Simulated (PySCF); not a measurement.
Isomers of C2H6F3GeN. Method: PBE0-D3(BJ)/def2-SVP geometry optimisation, gas phase (PySCF 2.14.0). Energies are electronic, without zero-point or thermal terms, for one conformer each. No frequencies were run at this level. Point groups hold within 0.08 Å.

Question: Rank from lowest to highest electronic energy at this level (kcal/mol).
A. `[NH2:1][CH2:2][GeH2:3][C:4]([F:5])([F:6])[F:7]` with H–N1–C2–Ge3 61° and -58°, N1–C2–Ge3–C4 64°
B. `[NH2:1][GeH2:2][CH2:3][C:4]([F:5])([F:6])[F:7]` with H–N1–Ge2–C3 66° and -58°, N1–Ge2–C3–C4 53°

Answer: B (0.0), A (24.8).

| SMILES | E (Eh) | E rel (kcal/mol) | dipole (D) | point group | A, B, C (MHz) |
| --- | --- | --- | --- | --- | --- |
| [NH2][GeH2][CH2]C(F)(F)F | -2509.85448 | 0.0 | 1.68 | C1 | 3491, 998.1, 919.5 |
| N[CH2][GeH2][C](F)(F)F | -2509.81499 | 24.8 | 1.93 | C1 | 2495, 1332, 1081 |

Q: How do the relative energies change in single points at PBE0/pcSseg-1 (no added dispersion term) on the same geometries?

A: 
```
                  SMILES  PBE0-D3(BJ)/def2-SVP (kcal/mol)  PBE0/pcSseg-1 (kcal/mol)  shift
[NH2][GeH2][CH2]C(F)(F)F                              0.0                       0.0    0.0
  N[CH2][GeH2][C](F)(F)F                             24.8                      25.2   +0.4
```

Each column counts from its own lowest isomer. The order is unchanged; the largest shift is 0.4 kcal/mol.

Wall times with 13 atoms in the input: PBE0/pcSseg-1 NMR shielding (2 runs), 27 to 54 s each; PBE0-D3(BJ)/def2-SVP geometry optimisation (2 runs), 99 s to 4.2 min each. They ran on one thread of Arm Neoverse N1 or Arm Neoverse V1. The times give a sense of scale, and aren't a controlled comparison. The hosts were shared with other jobs.
